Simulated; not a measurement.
Values are calculated unless marked as measured or tabulated.
Species: Og. Configuration: [Rn] 5f14 6d10 7p6 7d2 (a chosen configuration; the ground configuration is not known).

Code: a radial shooting solver on a logarithmic mesh with Libxc functionals. Model: scalar-relativistic Kohn-Sham, r2SCAN, spin-polarised, spherical densities, finite nucleus; open shells are filled with parallel spins first (spin-orbit coupling, left out, can overturn this in heavy ions); meta-GGA in the generalised Kohn-Sham scheme; Fermi nuclear charge, rms radius 6.14 fm (estimated from 0.836 A^(1/3) + 0.57 fm).

Energy parts (eV):
| part | energy |
|---|---|
| total | -1473822.75 |
| kinetic | 2056918.18 |
| electron-nucleus | -4021254.84 |
| Hartree | 511034.80 |
| exchange-correlation | -20520.89 |

Orbitals (lengths in bohr, moments of r in powers of bohr):
orbital,occ.,eigenvalue (eV),<r^2>
1s up,1,-222921.1,0.0001153
1s down,1,-222921.1,0.0001153
2s up,1,-46735.21,0.001663
2s down,1,-46735.20,0.001663
2p up,3,-33613.20,0.001858
2p down,3,-33613.20,0.001858
3s up,1,-12733.92,0.01097
3s down,1,-12733.91,0.01097
3p up,3,-9254.312,0.01389
3p down,3,-9254.311,0.01389
3d up,5,-7375.192,0.01203
3d down,5,-7375.187,0.01203
4s up,1,-3770.325,0.04894
4s down,1,-3770.321,0.04894
4p up,3,-2646.137,0.06449
4p down,3,-2646.136,0.06449
4d up,5,-1930.491,0.06992
4d down,5,-1930.487,0.06992
4f up,7,-1297.725,0.06242
4f down,7,-1297.721,0.06242
5s up,1,-1053.240,0.1862
5s down,1,-1053.228,0.1862
5p up,3,-676.4750,0.2566
5p down,3,-676.4660,0.2566
5d up,5,-409.4183,0.3238
5d down,5,-409.4118,0.3238
5f up,7,-168.6432,0.4300
5f down,7,-168.6331,0.4300
6s up,1,-235.9179,0.7209
6s down,1,-235.8954,0.7208
6p up,3,-125.5956,1.112
6p down,3,-125.5504,1.113
6d up,5,-47.5478,1.848
6d down,5,-47.5300,1.849
7s up,0,-37.1581,3.434
7s down,0,-37.2612,3.421
7p up,3,-13.9272,6.841
7p down,3,-13.6391,6.545
7d up,2,-1.2644,30.35

The highest occupied level is 7d up at -1.264 eV. The configuration is held as typed, so some empty levels lie below it. The density falls to 0.001 e/bohr^3 at r = 5.38 bohr. The spin density at the nucleus is -9.997 e/bohr^3 (1s 0.654, 2s -2.124, 3s 0.583, 4s 1.401, 5s -0.644, 6s -9.867). Summed over all electrons, <r^2> = 140.9 bohr^2, which gives a Langevin (diamagnetic) susceptibility term of -112 x 10^-6 cm^3/mol. Spin moment in Bohr magnetons: 2.

Timing: the calculation behind this took 0.33 s (wall time) on one thread of Arm Neoverse V2. The host was shared, so the time is rough.
